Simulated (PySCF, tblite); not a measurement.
Isomers of C4H9NO2Si2, one GFN2-xTB conformer each. Single-point energies are computed at PBE0/pcSseg-1 (PySCF, gas phase, no added dispersion term), electronic only.

```csv
SMILES,GFN2-xTB relative energy (kcal/mol)
[SiH3]OCc1cnoc1[SiH3],24.8
C=C[C@@H](O[SiH3])O[SiH2]C#N,13.0
C/N=C\[C@H]1[SiH2]O[SiH2]C1=O,0.0
```

Conformers: `[SiH3:1][O:2][CH2:3][c:4]1[cH:5][n:6][o:7][c:8]1[SiH3:9]` with Si1–O2–C3–C4 -174°, O2–C3–C4–C5 176°; `[CH2:1]=[CH:2][C@@H:3]([O:4][SiH3:5])[O:6][SiH2:7][C:8]#[N:9]` with C1–C2–C3–O4 117°, C2–C3–O4–Si5 -65°, C2–C3–O6–Si7 -103°, C3–O6–Si7–C8 54°; `[CH3:1]/[N:2]=[CH:3]\[C@H:4]1[SiH2:5][O:6][SiH2:7][C:8]1=[O:9]` with N2–C3–C4–Si5 90°, C3–C4–Si5–O6 91°, C4–Si5–O6–Si7 10°, Si5–O6–Si7–C8 5°, O6–Si7–C8–O9 151°.

Task: What does PBE0/pcSseg-1 give for the same structures?

Result: 
| SMILES | PBE0/pcSseg-1 E (Eh) | PBE0/pcSseg-1 (kcal/mol) | GFN2-xTB (kcal/mol) | point group |
| --- | --- | --- | --- | --- |
| C/N=C\[C@H]1[SiH2]O[SiH2]C1=O | -941.33694 | 0.0 | 0.0 | C1 |
| C=C[C@@H](O[SiH3])O[SiH2]C#N | -941.31957 | 10.9 | 13.0 | C1 |
| [SiH3]OCc1cnoc1[SiH3] | -941.26421 | 45.6 | 24.8 | near Cs |

Both levels put the same isomer lowest; measured from each level's own lowest isomer, the values differ by up to 20.8 kcal/mol ([SiH3]OCc1cnoc1[SiH3]: 24.8 against 45.6). As drawn, the lowest has a C=O bond and a C=N bond, which the highest lacks; the highest has an aromatic ring and an N–O linkage, which the lowest lacks.

Task: Which frontier levels, dipoles and rotational constants go with these structures?

Result: 
```tsv
SMILES	HOMO (eV, PBE0/pcSseg-1)	LUMO (eV)	dipole (D)	A, B, C (MHz)
C/N=C\[C@H]1[SiH2]O[SiH2]C1=O	-6.93	-1.66	1.90	1845, 900.9, 723.9
C=C[C@@H](O[SiH3])O[SiH2]C#N	-8.28	-0.67	3.37	1373, 853.5, 747.1
[SiH3]OCc1cnoc1[SiH3]	-7.41	-0.62	4.24	2082, 756.1, 564.3
```

Task: What happens when harmonic zero-point energies from GFN2-xTB frequencies are added?

Result: 
```tsv
SMILES	ZPE (kcal/mol)	electronic (kcal/mol)	with ZPE (kcal/mol)
C/N=C\[C@H]1[SiH2]O[SiH2]C1=O	76.3	0.0	0.0
C=C[C@@H](O[SiH3])O[SiH2]C#N	73.4	10.9	8.0
[SiH3]OCc1cnoc1[SiH3]	73.5	45.6	42.8
```

The zero-point energies span 2.9 kcal/mol. The order is unchanged.

Wall-clock times with 18 atoms in the input: PBE0/pcSseg-1 NMR shielding in PySCF (3 runs), 30 to 75 s each. They ran on one thread of various Arm Neoverse and Intel Xeon processors. Each time covers all that its run computed. The hosts were shared with other jobs.
